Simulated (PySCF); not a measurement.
C₄H₁₂BP.
Atom-mapped SMILES: `[CH3:1][C:2]([CH3:3])([CH3:4])[BH:5][PH2:6]` (hydrogens: H7, H8, H9 on C1; H10, H11, H12 on C3; H13, H14, H15 on C4; H16 on B5; H17, H18 on P6)

All values: PBE0/pcSseg-1 and CAM-B3LYP/def2-SVPD (PySCF, non-relativistic), on one gas-phase PBE0-D3(BJ)/def2-SVP geometry that isn't relaxed in the solvent. The solvent is an IEF-PCM continuum (Bondi radii, 1.10 Å for H, scaled by 1.2). Specific hydrogen bonds and non-electrostatic terms are outside this model.

Gas phase at PBE0/pcSseg-1: HOMO -7.23 eV, LUMO -1.30 eV, dipole 0.94 D.

What does the continuum do to the energy, the frontier levels and the dipole at PBE0/pcSseg-1 in acetone and dimethylsulfoxide?

```csv
solvent,ε,E(solvent) − E(gas) (kcal/mol),polarisation term (kcal/mol),distortion of the solute (kcal/mol),HOMO (eV),LUMO (eV),dipole (D)
acetone,20.49,-1.59,-1.79,0.20,-7.20,-1.20,1.25
dimethylsulfoxide,46.83,-1.67,-1.90,0.23,-7.20,-1.20,1.27
```

The first energy column is the sum of the next two and covers electrostatics alone. From acetone to dimethylsulfoxide the lowering changes by a factor 1.05, Onsager's factor (ε − 1)/(2ε + 1) by 1.04 and ε itself by 2.3.

Which ESP-fitted charges (PBE0/pcSseg-1) respond most in acetone (means over atoms taken as equivalent)?

```
   atoms                  environment  gas (e)  solvent (e)  change
      P6  three-coordinate phosphorus   -0.345       -0.431  -0.086
      B5       three-coordinate boron   +0.028       +0.069  +0.041
      C2    sp3 carbon bound to boron   +0.576       +0.608  +0.032
 H17/H18                 P–H hydrogen   +0.123       +0.152  +0.029
C1/C3/C4                methyl carbon   -0.538       -0.560  -0.022
     H16                 B–H hydrogen   -0.033       -0.048  -0.015
```

Which Mayer bond orders change most in acetone?

```tsv
bond	length (Å)	gas	solvent	change
B5–P6	1.880	1.238	1.220	-0.018
C2–B5	1.580	0.922	0.926	+0.004
C2–C4	1.541	1.002	1.001	-0.001
C1–H7	1.102	0.959	0.958	-0.001
C1–H8	1.103	0.962	0.961	-0.001
C1–H9	1.102	0.964	0.963	-0.001
C3–H10	1.102	0.966	0.965	-0.001
C3–H11	1.104	0.960	0.959	-0.001
```

Gas phase at CAM-B3LYP/def2-SVPD: HOMO -8.49 eV, LUMO -0.21 eV, dipole 0.77 D.

What does the continuum do to the energy, the frontier levels and the dipole at CAM-B3LYP/def2-SVPD in acetone?

| solvent | ε | E(solvent) − E(gas) (kcal/mol) | polarisation term (kcal/mol) | distortion of the solute (kcal/mol) | HOMO (eV) | LUMO (eV) | dipole (D) |
| --- | --- | --- | --- | --- | --- | --- | --- |
| acetone | 20.49 | -1.42 | -1.65 | 0.23 | -8.43 | -0.09 | 1.11 |

How does the static polarisability (CAM-B3LYP/def2-SVPD, frozen core, with the continuum's full static response) change?

```json
{"medium": "gas", "isotropic (au)": "92.4", "principal values (au)": "82.2, 86.3, 108.6", "⟨r²⟩ of the electrons (bohr²)": "939.7"}
{"medium": "acetone", "isotropic (au)": "128.5", "principal values (au)": "116.5, 121.9, 147.1", "⟨r²⟩ of the electrons (bohr²)": "940.0"}
```

The isotropic value in acetone is 1.39 times the gas-phase one; no cavity-field correction is applied. ⟨r²⟩ is taken about the centre of nuclear charge.

Shape of the structure used: `[CH3:1][C:2]([CH3:3])([CH3:4])[BH:5][PH2:6]`: C1–C2–B5–P6 18°, H–P6–B5–C2 -48°, H–P6–B5–C2 -151°.

Wall-clock times with 18 atoms in the input: PBE0/pcSseg-1 NMR shielding (3 runs), 38 to 41 s each; TDDFT CAM-B3LYP/def2-SVPD (2 runs), 71 s to 4 min each. They ran on one thread of Arm Neoverse N1. The times give a sense of scale, and aren't a controlled comparison. The hosts were shared with other jobs, which can slow a run.
